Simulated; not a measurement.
Results of a calculation; reference values are marked as such.
Species: Fr4+. Configuration: [Xe] 4f14 5d10 6s1 6p4 (not the ground configuration). Level of theory: Dirac Kohn-Sham, PBE, spin-unpolarised, spherical densities, finite nucleus; open shells fill j = l - 1/2 first; Fermi nuclear charge, rms radius 5.6951 fm (a radial shooting solver on a logarithmic mesh with Libxc functionals).

Normalised radial functions P(r) = r R(r) (large component), r in bohr:

r,5p3/2,6p1/2
0.001044,0.0025,0.0076
0.001216,0.0033,0.0088
0.001404,0.0043,0.0102
0.001635,0.0057,0.0118
0.001888,0.0074,0.0137
0.002198,0.0097,0.0161
0.002538,0.0126,0.0187
0.002955,0.0165,0.0220
0.003412,0.0212,0.0258
0.003973,0.0276,0.0305
0.004588,0.0353,0.0358
0.005341,0.0455,0.0423
0.006168,0.0576,0.0496
0.007181,0.0734,0.0586
0.008293,0.0916,0.0683
0.009655,0.1148,0.0799
0.01115,0.1407,0.0921
0.01298,0.1723,0.1059
0.01511,0.2077,0.1201
0.01745,0.2438,0.1331
0.02032,0.2825,0.1451
0.02346,0.3165,0.1530
0.02731,0.3452,0.1556
0.03155,0.3595,0.1500
0.03672,0.3538,0.1329
0.04241,0.3214,0.1039
0.04937,0.2522,0.0587
0.05702,0.1505,0.0030
0.06638,0.0080,-0.0648
0.07666,-0.1488,-0.1297
0.08925,-0.3141,-0.1864
0.1031,-0.4396,-0.2150
0.12,-0.5006,-0.2043
0.1386,-0.4591,-0.1475
0.1613,-0.2948,-0.0413
0.1863,-0.0395,0.0861
0.2169,0.2815,0.2155
0.2505,0.5551,0.2946
0.2916,0.7162,0.2958
0.3395,0.6713,0.1958
0.3921,0.4205,0.0223
0.4564,-0.0153,-0.1964
0.5271,-0.4931,-0.3743
0.6137,-0.9399,-0.4649
0.7087,-1.2105,-0.4192
0.825,-1.2835,-0.2293
0.9528,-1.1670,0.0475
1.109,-0.9176,0.3726
1.281,-0.6437,0.6409
1.491,-0.3870,0.8236
1.722,-0.2090,0.8751
2.005,-0.0935,0.8064
2.316,-0.0370,0.6571
2.696,-0.0114,0.4629
3.113,-0.0030,0.2912
3.624,-0.0006,0.1536
4.186,-0.0001,0.0711
4.873,0.0000,0.0258
5.628,0.0000,0.0080
6.551,0.0000,0.0018

5p3/2: eigenvalue -175.39 eV, 3 radial nodes at r = 0.0669, 0.190, 0.454 bohr, <r> = 0.870 bohr, 90 % of the charge inside 1.24 bohr. 6p1/2: eigenvalue -52.228 eV, 4 radial nodes at r = 0.0574, 0.169, 0.398, 0.931 bohr, <r> = 1.87 bohr, 90 % of the charge inside 2.66 bohr.

Run time: the calculation behind this needed 0.2 s of wall time on one thread (processor not recorded).
